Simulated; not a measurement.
The numbers below are computed, except where a source is named.
Problem. Coulomb parameter of the 5d shell of the platinum ion Pt+ in the model configuration [Xe] 4f14 5d8 6s1, as a second difference U = [E(n + 0.5) + E(n - 0.5) - 2 E(n)] / (0.5)^2 with all orbitals relaxed. "Bare": the charge of the atom changes with n. "Screened": the 6s shell takes up the change at fixed total charge, which measures U(5d,5d) + U(6s,6s) - 2 U(5d,6s). Code: a radial shooting solver on a logarithmic mesh with Libxc functionals. Model: scalar-relativistic Kohn-Sham, r2SCAN, spin-unpolarised, spherical densities, finite nucleus; meta-GGA in the generalised Kohn-Sham scheme; Fermi nuclear charge, rms radius 5.427 fm. Estimate both.

Solution. U(bare) = 11.274 eV, U(screened by 6s) = 0.980 eV, against the Slater integral F0(5d,5d) = 15.563 eV with frozen orbitals.

Cost: 5 timed runs behind this needed 0.14 to 0.15 s of wall time each (median 0.15 s), on one thread (processor not recorded).
